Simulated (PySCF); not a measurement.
How PBE and PBE0 compare on the dipole moment of molecules with a metal or metalloid centre.

Values in D, from PySCF. Where two bases are given, the first is that of PBE. PBE0 is a level with its own limits.

```tsv
system	basis	PBE	PBE0	PBE − PBE0
Ge(OMe)2(OEt)(NH2) singlet	def2-SVP	0.38	0.39	-0.01
Si(OH)2(OMe)(nPr) singlet	def2-SVP	1.11	1.14	-0.03
Si(H)(Et)(NH2)2 singlet	def2-TZVP	0.54	0.52	0.02
Cd(SiMe3)(OSiH3) singlet	def2-SVP	4.78	4.89	-0.11
Zn(H)(SMe) singlet	def2-TZVP	1.37	1.42	-0.06
Ge(H)2(Br)2 singlet	def2-TZVP	1.59	1.71	-0.12
CO[Si](C)(OC)[O][GeH3] singlet	def2-SVP	1.52	1.56	-0.04
Ge(OH)3(OSiH3) singlet	def2-TZVP	0.95	0.91	0.05
Si(F)(SeH)3 singlet	def2-TZVP	2.03	2.18	-0.15
Ga(Cl)(nPr)2 singlet	def2-SVP	1.94	2.06	-0.12
Al(H)(OH)2 singlet	def2-TZVP	2.43	2.46	-0.03
Ge(Me)3(NH2) singlet	def2-TZVP	0.87	0.92	-0.05
Cd(iPr)(GeH3) singlet	def2-TZVP	2.92	3.08	-0.15
Si(Me)(OMe)(SiH3)2 singlet	def2-SVP	1.67	1.70	-0.03
Si(Vi)(OH)(OMe)(NH2) singlet	def2-TZVP	0.64	0.71	-0.07
B(Br)(Et)(Vi) singlet	def2-TZVP	1.96	2.13	-0.17
Ga(Me)(Et)(OMe) singlet	def2-SVP	0.31	0.36	-0.04
Al(Vi)(NH2)(NMe2) singlet	def2-SVP	0.97	0.90	0.07
Sn(F)(Cl)2(Br) singlet	def2-TZVP	1.34	1.44	-0.09
Sn(OH)3(OMe) singlet	def2-TZVP	0.58	0.60	-0.03
Si(H)(Cl)(Br)(OH) singlet	def2-TZVP	1.01	0.98	0.03
Sn(F)(SiH3)3 singlet	def2-TZVP	2.51	2.70	-0.19
Sn(OH)(SiH3)3 singlet	def2-TZVP	1.58	1.77	-0.19
Si(Me)2(OSiH3)2 singlet	def2-SVP	0.07	0.08	-0.01
```

The mean difference from PBE0 is -0.06 D (median -0.05) and the mean absolute one 0.08 D (median 0.06); PBE lies above in 4 and below in 20 of 24 cases. It is closest for Si(Me)2(OSiH3)2 singlet (-0.01), Ge(OMe)2(OEt)(NH2) singlet (-0.01), Si(H)(Et)(NH2)2 singlet (0.02) and furthest off for Sn(OH)(SiH3)3 singlet (-0.19), Sn(F)(SiH3)3 singlet (-0.19), B(Br)(Et)(Vi) singlet (-0.17).
